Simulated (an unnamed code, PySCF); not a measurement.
This unnamed-code input computes a B3LYP/def2-TZVPD energy:

Unnamed-code input:
```yaml
crystal:
  periodic: [false, false, false]
  atoms:
    - {symbol: O, position_ang: [-1.05752451, -0.01592736, -0.05367498]}
    - {symbol: H, position_ang: [-1.26037887, 0.85551842, 0.34715648]}
    - {symbol: H, position_ang: [-1.15319404, -0.67761238, 0.66373553]}
    - {symbol: O, position_ang: [1.05733295, -0.02561551, 0.05369969]}
    - {symbol: H, position_ang: [1.26821314, 0.84344485, -0.34816737]}
    - {symbol: H, position_ang: [1.14689228, -0.68900791, -0.66292238]}
basis:
  gaussian:
    orbitals: def2-TZVPD
hamiltonian:
  xc: {name: B3LYP}
total_charge: 1
magnetization: {spin_polarized: true, initial_magnetization: 1}
output: {forces: true}
```

**Question.** Write an input for the same energy in PySCF and say what it gives.

**Answer.** 
```python
from pyscf import gto, scf, dft

mol = gto.M(
    atom='''
    O    -1.05752451   -0.01592736   -0.05367498
    H    -1.26037887    0.85551842    0.34715648
    H    -1.15319404   -0.67761238    0.66373553
    O     1.05733295   -0.02561551    0.05369969
    H     1.26821314    0.84344485   -0.34816737
    H     1.14689228   -0.68900791   -0.66292238
    ''',
    basis='def2-tzvpd',
    charge=1,
    spin=1,
    verbose=4,
)

mf = dft.UKS(mol, xc='b3lyp').density_fit(auxbasis='def2-universal-jkfit')
mf.grids.level = 3
mf.conv_tol = 1e-9
mf.max_cycle = 100
mf.max_memory = 1500
mf.kernel()
if not mf.converged:
    mf = mf.newton()
    mf.kernel(mf.make_rdm1())
for _ in range(2):
    mo, _, stable, _ = mf.stability(return_status=True)
    if stable:
        break
    mf.kernel(mf.make_rdm1(mo, mf.mo_occ))
mf.analyze()
```
It gives -152.54770 Eh, and the unnamed code -152.54764 Eh, a difference of 0.06 mEh, from the treatment of integrals and grids.

It need not be the lowest isomer of its formula.
